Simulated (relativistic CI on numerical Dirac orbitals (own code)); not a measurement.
Energy levels of Am⁸⁴⁺

Calculated at this level of theory: Dirac-Coulomb-Breit CI, orbitals from a KLI potential per configuration, model QED, unscaled Slater integrals (own radial code, finite nucleus).

Configuration list (outside the closed core [Ne]): 3s, 3p, 3d, 4s, 4p, 4d, 4f, 5s, 5p, 5d, 5f, 5g, 6s, 6p, 6d. Levels of other configurations are missing.

The lowest level is 3s 2S_1/2, with 100 % of that term; Hund's rules for 3s give 2S with J = 1/2, in agreement.

```tsv
No.	Configuration	Term	J	E (eV)	%	jj configuration (%)
1	3s	2S	1/2	0.0	100	3s (100)
2	3p	2P°	1/2	241.8	100	3p1/2 (100)
3	3p	2P°	3/2	1510.4	100	3p3/2 (100)
4	3d	2D	3/2	1764.7	100	3d3/2 (100)
5	3d	2D	5/2	2030.8	100	3d5/2 (100)
6	4s	2S	1/2	6077.5	100	4s (100)
7	4p	2P°	1/2	6176.1	100	4p1/2 (100)
8	4p	2P°	3/2	6695.3	100	4p3/2 (100)
9	4d	2D	3/2	6791.5	100	4d3/2 (100)
10	4d	2D	5/2	6906.5	100	4d5/2 (100)
11	4f	2F°	5/2	6953.7	100	4f5/2 (100)
12	4f	2F°	7/2	7004.6	100	4f7/2 (100)
13	5s	2S	1/2	8759.2	100	5s (100)
14	5p	2P°	1/2	8808.1	100	5p1/2 (100)
15	5p	2P°	3/2	9068.4	100	5p3/2 (100)
16	5d	2D	3/2	9115.4	100	5d3/2 (100)
17	5d	2D	5/2	9174.6	100	5d5/2 (100)
18	5f	2F°	5/2	9198.2	100	5f5/2 (100)
19	5f	2F°	7/2	9224.4	100	5f7/2 (100)
20	5g	2G	7/2	9227.5	100	5g7/2 (100)
21	5g	2G	9/2	9243.0	100	5g9/2 (100)
22	6s	2S	1/2	10170.0	100	6s (100)
23	6p	2P°	1/2	10197.7	100	6p1/2 (100)
24	6p	2P°	3/2	10346.0	100	6p3/2 (100)
25	6d	2D	3/2	10372.5	100	6d3/2 (100)
26	6d	2D	5/2	10406.8	100	6d5/2 (100)
```

Energies count from the lowest computed level; ° marks odd parity. Filled j subshells are mostly left out of the jj labels.

The mean weight of the leading LS term, summed over parents, in these 26 levels is 100 %, and that of the leading jj configuration (from the same eigenvectors) 100 %.

At this charge energies of transitions that change n are usually good to better than 1 %, and those within a shell (Δn = 0) to a few per cent.

Cost: the run behind this took 0.43 s (wall time) on one thread (processor not recorded).
